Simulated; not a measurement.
Two isomers of CH7ClGeSi: A = `ClC[SiH2][GeH3]`, B = `Cl[SiH2][CH2][GeH3]`.

Program: an electronic-structure code. Geometries: PBE0-D4/def2-TZVP. ΔE: electronic, gas phase. CBS: MP2 limit from def2 TZ/QZ plus the TZ coupled-cluster correction, frozen cores. Functionals use def2-TZVPP. B3LYP here is the variant with VWN-RPA as its local correlation; programs differ in this. For Ge outer-core shells are correlated without core-valence functions, which leaves a few kJ/mol of doubt a bond. Scalar relativity is left out up to krypton. One conformer a species, not always the lowest.

A:

```xyz
11

Cl    2.3284    0.9296   -0.1434
C     1.5366   -0.6321   -0.4959
Si   -0.0561   -0.7782    0.5105
Ge   -1.4935    1.0591    0.0481
H     1.3421   -0.6649   -1.5684
H     2.2469   -1.4220   -0.2500
H    -0.7185   -2.0606    0.1373
H     0.2928   -0.8252    1.9543
H    -1.5926    1.2720   -1.4727
H    -0.9801    2.3524    0.6949
H    -2.9060    0.7700    0.5852
```

B:

```xyz
11

Cl    1.4255    1.1122    2.8171
Si    0.1484    0.1061    1.5480
C     0.5765    0.4550   -0.2199
Ge   -0.5971   -0.4602   -1.5025
H     0.2784   -1.3399    1.8498
H    -1.2284    0.5602    1.8601
H     1.6060    0.1435   -0.4168
H     0.5141    1.5303   -0.4078
H    -0.5115   -1.9817   -1.2973
H    -2.0520   -0.0080   -1.2951
H    -0.1599   -0.1176   -2.9355
```

Which isomer does CCSD(T)/CBS put lower? Give the gap. (Best estimate.)

The program gave: B, by 36.6 kcal/mol.

Give E(B) − E(A) in kcal/mol with B3LYP-D4, ωB97M-V, CCSD(T)/def2-TZVPP, HF/def2-TZVPP, PBE-D4, MP2/def2-TZVPP, CCSD/def2-TZVPP. (Best estimate.)

The program gave: B3LYP-D4 -34.3, ωB97M-V -36.3, CCSD(T)/def2-TZVPP -36.4, HF/def2-TZVPP -38.7, PBE-D4 -32.0, MP2/def2-TZVPP -39.0, CCSD/def2-TZVPP -36.8. None reverses the order clearly.

Largest T1 diagnostic: 0.011.

From PBE to PBE0 (25 % exact exchange), in def2-TZVPP and without D4, E(B) − E(A) moves by −2.0 kcal/mol.

Wall-clock times of runs on species here (11 atoms): PBE-D4/def2-TZVPP single point (2 runs), 1.6 to 2.9 s each; PBE0-D4/def2-TZVPP single point (2 runs), 2.2 to 4.4 s each; B3LYP-D4/def2-TZVPP single point (2 runs), 3.3 to 6.5 s each; wB97M-V/def2-TZVPP single point (2 runs), 7 to 16 s each; PBE0-D4/def2-TZVP vibrational analysis, 94 s; CCSD(T)/def2-TZVPP single point (2 runs), 46 s to 3.8 min each. They ran on 4 threads of Arm Neoverse V1 or Intel Xeon 6975P-C. The hosts were shared with other jobs. The program was a development build.
